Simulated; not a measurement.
Consider the formal exchange of groups at a C–Sn bond: `N#[C][SnH2][Cl]` + `FCBr` → `N#CC(F)Br` + `[Cl][SnH3]`.

Isolated molecules relaxed with PBE0-D4/def2-TZVP; ΔE leaves out vibrations. CCSD(T)/CBS is the MP2 limit (def2-TZVPP, def2-QZVPP) plus CCSD(T) − MP2 in def2-TZVPP, frozen cores. Functionals use def2-TZVPP. def2 core potentials past Kr. For Br, Sn outer-core shells are correlated without core-valence functions, which leaves a few kJ/mol of doubt a bond. Scalar relativity is left out up to krypton.

`N#[C][SnH2][Cl]`:

Cartesian coordinates in Å:
```
N 0.362 -1.360 2.242
C 0.163 -0.781 1.266
Sn -0.249 0.266 -0.515
Cl 1.760 1.231 -1.128
H -1.349 1.501 -0.162
H -0.687 -0.857 -1.702
```

`FCBr`:

Cartesian coordinates in Å:
```
F -0.832 0.924 0.588
C 0.102 0.138 0.009
Br -0.604 -1.634 -0.318
H 0.382 0.551 -0.958
H 0.952 0.021 0.679
```

`N#CC(F)Br`:

```xyz
6

N     1.799   -1.040    0.667
C     0.829   -0.538    0.313
C    -0.403    0.073   -0.167
F    -1.424   -0.199    0.673
Br   -0.153    1.988   -0.319
H    -0.649   -0.284   -1.167
```

`[Cl][SnH3]`:

Cartesian coordinates in Å:
```
Cl -0.707 -1.360 -1.506
Sn 0.061 0.117 0.129
H 1.525 -0.533 0.699
H -1.146 0.162 1.326
H 0.267 1.614 -0.649
```

CCSD(T)/CBS gives +71.0 kJ/mol.

(1) Another level gave +65.8 kJ/mol. Which?
A. BHLYP/def2-TZVPP
B. revPBE-D4/def2-TZVPP
C. SCS-MP2/def2-TZVPP
D. PBE0/def2-TZVPP

Largest T1 diagnostic among the species: 0.013.

Results:

(1) A. BHLYP 65.8, PBE0 57.1, SCS-MP2/def2-TZVPP 70.2, revPBE-D4 52.0 kJ/mol.

Leaving LDA and LC-ωPBE aside and taking each functional with its dispersion term where it has one, the values, not all of them listed here, spread over 14.7 kJ/mol, from B97M-V to BHLYP-D4. LDA lies −15.3 kJ/mol from PBE without D4. At CCSD(T), def2-SVP lies −17.2 kJ/mol from the extrapolated value and def2-TZVPP −3.0 kJ/mol.

CCSD(T)/CBS has its own doubt, a few kJ/mol and more with outer-core shells, so smaller differences from it don't rank the levels.

Wall times of runs on species here (5 to 6 atoms): revPBE-D4/def2-TZVPP single point (4 runs), 0.65 to 2.4 s each; BHLYP-D4/def2-TZVPP single point (4 runs), 0.85 to 3.6 s each; CCSD(T)/def2-SVP single point (4 runs), 0.65 to 8 s each; B97M-V/def2-TZVPP single point (4 runs), 2.6 to 11 s each; PBE0-D4/def2-TZVP relaxation (4 runs), 5.5 to 37 s each; PBE0-D4/def2-TZVP vibrational analysis (4 runs), 14 s to 2.1 min each. They ran on 2 threads of Arm Neoverse V1 (where recorded). Some hosts were shared, so the times are rough. The program was a development build.
